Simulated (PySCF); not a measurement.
Molecule: SMILES Cc1cccnc1, C₆H₇N.

Geometry (Å), atoms numbered from 1 in this order:
```xyz
14

C    -2.048    0.155    0.078
C    -0.560   -0.020    0.022
C     0.325    1.031    0.280
C     1.697    0.800    0.241
C     2.145   -0.485   -0.060
N     1.322   -1.498   -0.315
C     0.015   -1.263   -0.275
H    -2.560   -0.548   -0.595
H    -2.344    1.176   -0.201
H    -2.428   -0.031    1.096
H    -0.062    2.028    0.509
H     2.410    1.604    0.437
H     3.219   -0.703   -0.099
H    -0.638   -2.117   -0.497
```

Geometry PBE0-D3(BJ)/def2-SVP throughout; GIAO in PySCF, gas phase, one conformer, non-relativistic; equivalent atoms averaged; basis pcSseg-1.

Q: How do the absolute shieldings σ depend on the functional? (a selection of nuclei; ppm; last column core-seconds on shared hosts with different chips, so compare them loosely)

A: 
```csv
functional,kind,C7,C5,C3,C2,H14,H13,H11,H12,H8/H9/H10,core-s
LDA,LDA,20.8,24.7,37.5,39.2,22.14,22.20,23.41,23.71,28.51,15
BP86,GGA,26.0,29.6,42.0,43.9,22.71,22.76,23.95,24.28,28.96,16
OPBE,GGA,37.5,40.9,52.8,56.1,22.60,22.63,23.82,24.13,28.92,17
KT2,GGA,38.5,41.8,53.9,55.6,22.85,22.92,24.00,24.38,28.92,16
B97-D,GGA,29.8,33.1,45.5,47.5,22.95,23.00,24.17,24.51,29.10,16
B3LYP,global hybrid,22.4,25.8,37.9,40.6,22.86,22.91,24.03,24.38,29.06,11
PBE0,global hybrid,28.0,31.4,43.3,47.2,22.63,22.68,23.78,24.12,28.93,20
mPW1PW91,global hybrid,27.1,30.5,42.3,46.4,22.69,22.74,23.84,24.19,28.98,13
LC-wPBE,range-separated hybrid,26.5,29.8,40.8,47.0,22.62,22.66,23.66,24.02,29.01,18
```

Q: Which nucleus among those listed moves most, in ppm?

A: C7 (aromatic CH next to a ring nitrogen): from 20.8 ppm with LDA to 38.5 ppm with KT2. The smallest spread is 0.58 ppm, at H8/H9/H10. Proton shifts span only some 12 ppm, so a few tenths of a ppm matter as much there as several ppm in carbon.

Hardware used for the timed runs behind this: one thread of Arm Neoverse V1 (where recorded). Some machines were shared with other jobs.
